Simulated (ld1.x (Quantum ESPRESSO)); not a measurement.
# Pseudopotential generation for Pd: TM, Wu–Cohen, scalar-relativistic.

```
Element                 : Pd
Generator               : ld1.x (Quantum ESPRESSO) 7.5
Type                    : norm-conserving Troullier–Martins (Kleinman–Bylander form)
Functional              : Wu–Cohen
Relativity              : scalar-relativistic
Frozen core             : [Kr]
Valence charge          : 10
Reference configuration : 4d9.5 5s0 5p0 (charge +0.5)
Partial waves           : 5s (bound, empty): rc 2.45 bohr; 5p (bound, empty): rc 2.50 bohr; 4d (bound): rc 1.45 bohr
Local potential         : the d channel
Core correction         : a·sin(br)/r model core inside 0.80 bohr
```

All-electron outer shells of the reference configuration (Wu–Cohen, scalar-relativistic, ld1.x):

| shell | level (eV) | outermost node (bohr) | outermost maximum (bohr) |
| --- | --- | --- | --- |
| 4p | -56.45 | 0.46 | 0.91 |
| 4d | -9.01 | 0.45 | 1.10 |
| 5s | -6.91 | 1.15 | 2.51 |
| 5p | -2.86 | 1.30 | 3.52 |

What the tests gave:

* Cutoffs needed: 70 Ry and 80 Ry (the cutoffs (Ry, on a coarse ladder) from which the occupation-weighted sum of valence levels, in a spherical-Bessel basis at the reference potential, stays within 10 and 1 mRy of its value at 400 Ry)
* Ghost test: ghost states, extra bound levels that the all-electron valence spectrum of the same l lacks: s at -127.7 eV, p at -38.4 eV; a true bound ghost makes a file unfit for plane-wave use (spherical-Bessel basis up to 400 Ry, 20 bohr box)
* Largest excitation error: -1263 meV (all-electron minus pseudo) for 4d6 5s0 5p0, out of 7 test configurations

Generation and tests took about 1.7 s on one core of a shared server CPU.
